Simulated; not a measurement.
Start from `[CH3][Al]([AlH2])[CH2]Cl` and change one atom or group to get `[CH3][Al]([CH3])[CH2]Cl`.

PBE0-D4/def2-TZVP geometries, multiplicity 1. Each molecule was computed in one conformer, which needn't be the lowest.

```
                                          property  `[CH3][Al]([AlH2])[CH2]Cl`
  size of the dipole moment (B3LYP/def2-TZVPP) / D                        1.82
             LUMO energy (ωB97M-V/def2-TZVPP) / eV                       -0.52
               HOMO–LUMO gap (PBE/def2-TZVPP) / eV                        2.69
size of the dipole moment (ωB97M-V/def2-TZVPP) / D                        1.83
             HOMO energy (ωB97M-V/def2-TZVPP) / eV                       -8.54
           HOMO–LUMO gap (ωB97M-V/def2-TZVPP) / eV                        8.02
```

**Question.** Give the same properties after the change, and the shifts. (Best estimate.)

**Answer.** The calculation gave: 
| property | `[CH3][Al]([CH3])[CH2]Cl` | shift |
| --- | --- | --- |
| size of the dipole moment (B3LYP/def2-TZVPP) / D | 1.20 | -0.62 |
| LUMO energy (ωB97M-V/def2-TZVPP) / eV | 1.31 | 1.83 |
| HOMO–LUMO gap (PBE/def2-TZVPP) / eV | 5.11 | 2.42 |
| size of the dipole moment (ωB97M-V/def2-TZVPP) / D | 1.20 | -0.63 |
| HOMO energy (ωB97M-V/def2-TZVPP) / eV | -9.86 | -1.32 |
| HOMO–LUMO gap (ωB97M-V/def2-TZVPP) / eV | 11.17 | 3.15 |

With PBE0 the HOMO falls by 1.00 eV and the LUMO rises by 1.90 eV, so the gap widens by about 2.90 eV. PBE moves the HOMO by -0.74 eV and ωB97M-V by -1.32 eV. Dipoles are sizes alone; their direction can turn.

B3LYP here is the variant with VWN-RPA as its local correlation; programs differ in this.

Positive LUMOs are unbound, so they and the gaps depend on the basis.

Wall-clock times of runs on species here (12 to 13 atoms): PBE0-D4/def2-TZVPP single point (2 runs), 3.3 to 7 s each; wB97M-V/def2-TZVPP single point (2 runs), 12 to 26 s each; PBE0-D4/def2-TZVP relaxation (2 runs), 39 s to 3.5 min each. They ran on 4 threads of Arm Neoverse N1 or Arm Neoverse V2. The hosts were shared, and the program was a development build.
